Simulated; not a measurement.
Ta, 73 electrons, occupied as [Xe] 4f14 5d3 6s2. Method: scalar-relativistic Kohn-Sham, BLYP, spin-polarised, spherical densities, finite nucleus; open shells are filled with parallel spins first (spin-orbit coupling, left out, can overturn this in heavy ions); Fermi nuclear charge, rms radius 5.3507 fm; computed with a radial shooting solver on a logarithmic mesh with Libxc functionals.

Radial electron density D(r) = 4 pi r^2 rho(r):

```
   r/bohr * D(r) (the largest magnitude, 134, reaches the edge; | marks zero)
 0.000689 | *
0.0008021 | *
0.0009413 |  *
 0.001096 |  *
 0.001276 |   *
 0.001485 |    *
 0.001743 |      *
 0.002029 |       *
 0.002362 |         *
  0.00275 |            *
 0.003227 |               *
 0.003757 |                  *
 0.004373 |                     *
 0.005091 |                         *
 0.005975 |                             *
 0.006956 |                                *
 0.008097 |                                   *
 0.009427 |                                      *
  0.01106 |                                        *
  0.01288 |                                        *
  0.01499 |                                       *
  0.01745 |                                      *
  0.02048 |                                    *
  0.02384 |                                   *
  0.02776 |                                    *
  0.03232 |                                       *
  0.03792 |                                            *
  0.04415 |                                                 *
  0.05139 |                                                     *
  0.05983 |                                                      *
  0.07021 |                                                   *
  0.08174 |                                              *
  0.09516 |                                          *
   0.1108 |                                          *
     0.13 |                                             *
   0.1513 |                                                 *
   0.1762 |                                                *
   0.2051 |                                         *
   0.2407 |                               *
   0.2802 |                         *
   0.3262 |                         *
   0.3798 |                            *
   0.4457 |                             *
   0.5188 |                         *
    0.604 |                   *
   0.7031 |             *
   0.8251 |         *
   0.9606 |      *
    1.118 |     *
    1.302 |   *
    1.528 |  *
    1.779 | *
     2.07 |*
     2.41 |*
    2.829 |*
    3.293 *
    3.834 *
    4.463 *
    5.237 *
    6.097 *
    7.098 *
    8.263 *
    9.697 *
    11.29 *
```

D(r) has 4 maxima, at r = 0.0127, 0.0575, 0.160, 0.428 bohr, and minima at 0.0242, 0.104, 0.301 bohr, inside which lie 1.90, 11.08, 29.80 electrons.

The calculation behind this needed 0.4 s of wall time on one thread of Arm Neoverse N1. The host was shared, so the time is rough.
